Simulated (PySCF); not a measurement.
RuCp(CO)2(C6F5), C13H5F5O2Ru (singlet state).
Cartesian coordinates in Å at the PBE0-D3(BJ)/def2-SVP level; atoms count from 1:
```xyz
26
C13H5F5O2Ru angstrom
Ru     0.677    1.087    0.256
C     -0.307    1.132    2.281
C      0.780    2.071    2.270
C      1.984    1.351    2.063
C      1.655   -0.042    1.943
C      0.247   -0.163    2.094
H     -1.359    1.364    2.433
H      0.696    3.148    2.413
H      2.984    1.778    2.015
H      2.355   -0.860    1.788
H     -0.320   -1.091    2.031
C      2.008    1.083   -1.045
O      2.851    1.101   -1.819
C     -0.214    2.454   -0.640
O     -0.734    3.338   -1.148
C     -0.362   -0.355   -0.813
C     -1.739   -0.287   -1.020
F     -2.435    0.781   -0.618
C     -2.463   -1.309   -1.632
F     -3.772   -1.198   -1.808
C     -1.804   -2.462   -2.051
F     -2.474   -3.445   -2.627
C     -0.430   -2.572   -1.854
F      0.206   -3.669   -2.240
C      0.258   -1.527   -1.240
F      1.572   -1.702   -1.062
```

Computed, not measured: PySCF 2.14.0, PBE0-D3(BJ)/def2-SVP geometry optimisation, gas phase, def2 core potentials past Kr.

Take the most abundant isotopes and a rigid rotor. The values belong to one conformer.

(1) What are A, B and C (cm⁻¹)?

(2) What kind of rotor is it?

(3) Is it planar, by Δ = Ic − Ia − Ib?

(4) Give the other two planar moments, Paa and Pbb, and the rms extents of the mass along the axes.

(5) Where do the levels up to J = 3 lie, in MHz?

(6) Predict some low-J microwave lines.

Results:

(1) Ia = 1117.56, Ib = 2394.60, Ic = 2751.57 u·Å²; 505379 MHz·u·Å²/I gives 452.2, 211.0 and 183.7 MHz, that is A = 0.01508, B = 0.00704, C = 0.00613 cm⁻¹.

(2) An asymmetric top. Ray's parameter κ = (2B − A − C)/(A − C) = -0.796; −1 is the prolate and +1 the oblate limit.

(3) Not planar: Δ = Ic − Ia − Ib = -760.60 u·Å². For a rigid frame Δ = −2 Σ m c², so Σ m c² = 380.30 u·Å² lies off the ab plane: 15.79 from hydrogen and 364.51 from heavier atoms. The atom farthest from that plane is 2.67 Å away.

(4) Paa = Σ m a² = (Ib + Ic − Ia)/2 = 2014.31 and Pbb = Σ m b² = (Ia + Ic − Ib)/2 = 737.26 u·Å². With the mass M = 389.93 u, the rms extents √(P/M) along a, b and c are 2.27, 1.38, 0.99 Å.

(5) Above 0(0,0):
J = 1: 1(0,1) 395, 1(1,1) 636, 1(1,0) 663
J = 2: 2(0,2) 1182, 2(1,2) 1398, 2(1,1) 1480, 2(2,1) 2204, 2(2,0) 2206
J = 3: 3(0,3) 2357, 3(1,3) 2540, 3(1,2) 2704, 3(2,2) 3388, 3(2,1) 3399, 3(3,1) 4663, 3(3,0) 4663
The levels of one J sum to (2J + 1)J(J + 1)(A + B + C)/3.

(6) The dipole components are |μa| = 4.83 D, |μb| = 0.23 D, |μc| = 2.76 D. The squared components, which scale the intensities, stand as 1.00 : 0.00 : 0.33 (a : b : c). Some lines, for components of 0.1 D or more:

| type | branch | J(Ka,Kc) | MHz | lower level (cm⁻¹) |
| --- | --- | --- | --- | --- |
| a | R | 1(0,1) ← 0(0,0) | 395 | 0.000 |
| b | R | 2(0,2) ← 1(1,1) | 546 | 0.021 |
| b | R | 1(1,1) ← 0(0,0) | 636 | 0.000 |
| c | R | 1(1,0) ← 0(0,0) | 663 | 0.000 |
| c | Q | 2(2,1) ← 2(1,1) | 723 | 0.049 |
| b | Q | 2(2,0) ← 2(1,1) | 726 | 0.049 |
| a | R | 2(1,2) ← 1(1,1) | 762 | 0.021 |
| a | R | 2(0,2) ← 1(0,1) | 787 | 0.013 |
| b | Q | 2(2,1) ← 2(1,2) | 806 | 0.047 |
| a | R | 2(1,1) ← 1(1,0) | 817 | 0.022 |
| b | R | 2(1,2) ← 1(0,1) | 1003 | 0.013 |
| c | R | 2(1,1) ← 1(0,1) | 1085 | 0.013 |
| b | R | 2(2,1) ← 1(1,0) | 1540 | 0.022 |
| c | R | 2(2,0) ← 1(1,0) | 1543 | 0.022 |
| c | R | 2(2,1) ← 1(1,1) | 1568 | 0.021 |
| b | R | 2(2,0) ← 1(1,1) | 1570 | 0.021 |

Stationary, but not proved a minimum. Constants of a rigid frame at the computed geometry: no zero-point averaging, no centrifugal distortion.

The run took 54 min wall, 1.9 h CPU on 2 threads of an Intel Xeon Platinum 8259CL at 2.50 GHz, no GPU, shared host with 32 logical CPUs at a one-minute load of 33, and the process peaked at 4.0 GiB of memory. That covers the optimisation of the geometry.
